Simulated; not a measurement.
Valence configurations of Md III (all share [Rn]). Method: scalar-relativistic Kohn-Sham, PBE, spin-polarised, spherical densities, point nucleus; open shells are filled with parallel spins first (spin-orbit coupling, left out, can overturn this in heavy ions); computed with a radial shooting solver on a logarithmic mesh with Libxc functionals. Energies are relative to 5f13; eigenvalues in eV for spin up.

| valence | E (eV) | moment (Bohr magnetons) | e(5f) | e(6d) | e(7p) | e(7s) |
|---|---|---|---|---|---|---|
| 5f13 | 0.000 | 1 | -20.602 | - | - | - |
| 5f12.5 7s0.5 | 2.460 | 2 | -23.879 | - | - | -17.162 |
| 5f12.5 6d0.5 | 3.803 | 2 | -23.139 | -14.045 | - | - |
| 5f12.5 7p0.5 | 5.502 | 2 | -24.756 | - | -11.580 | - |
| 5f12 7s1 | 5.872 | 3 | -27.282 | - | - | -18.255 |
| 5f12 6d1 | 8.212 | 3 | -25.690 | -14.973 | - | - |
| 5f12 7s0.5 7p0.5 | 9.109 | 3 | -28.151 | - | -12.249 | -18.736 |
| 5f12 7p1 | 12.342 | 3 | -29.009 | - | -12.755 | - |
| 5f11 6d1 7s1 | 17.251 | 5 | -32.588 | -17.834 | - | -19.423 |
| 5f11 6d2 | 18.938 | 5 | -30.843 | -16.723 | - | - |

NIST lists [Rn] 5f13 as the ground configuration; this level of theory agrees among the configurations tried. The energies are those of spherical high-spin densities, not of single terms.

Cost: 10 timed runs behind this took 0.3 to 0.38 s of wall time each (median 0.33 s), on one thread (processor not recorded).
